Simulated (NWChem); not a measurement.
CH$_{3}$BO; SMILES of its parts B.[C-]#[O+]

```xyz
6

B      0.0000     0.0000    -1.3336
H     -0.2590    -1.1520    -1.6412
H     -0.8682     0.8003    -1.6412
H      1.1272     0.3518    -1.6412
O      0.0000     0.0000     1.3175
C      0.0000     0.0000     0.1856
```
Atoms are numbered in this order, from 1.

Results from NWChem. Pople sets run with spherical d functions. The geometry was optimised at PBE0/def2-SVP. Core excitations by TDA in a window of 1s orbitals, non-relativistic and unshifted: absolute energies depend strongly on the exact-exchange share.

```json
[
 {"level": "B K edge, BHandHLYP/6-311G**", "first 1s excitation (eV)": "187.2", "dipole oscillator strength of the first": "0.0002", "first state with f > 0.002 (eV)": "190.6", "dipole oscillator strength of that state": "0.0064"},
 {"level": "B K edge, B3LYP/def2-TZVP", "first 1s excitation (eV)": "?", "dipole oscillator strength of the first": "0.0004", "first state with f > 0.002 (eV)": "?", "dipole oscillator strength of that state": "?"},
 {"level": "C K edge, PBE/cc-pVTZ", "first 1s excitation (eV)": "271.2", "dipole oscillator strength of the first": "0.0483", "first state with f > 0.002 (eV)": "271.2", "dipole oscillator strength of that state": "0.0483"},
 {"level": "C K edge, B3LYP/def2-TZVP", "first 1s excitation (eV)": "276.8", "dipole oscillator strength of the first": "0.0664", "first state with f > 0.002 (eV)": "276.8", "dipole oscillator strength of that state": "0.0664"}
]
```

Problem. What belongs in the gaps?

Solution. 
- B K edge, B3LYP/def2-TZVP, first 1s excitation (eV): 179.3
- B K edge, B3LYP/def2-TZVP, first state with f > 0.002 (eV): 183.7
- B K edge, B3LYP/def2-TZVP, dipole oscillator strength of that state: 0.0047
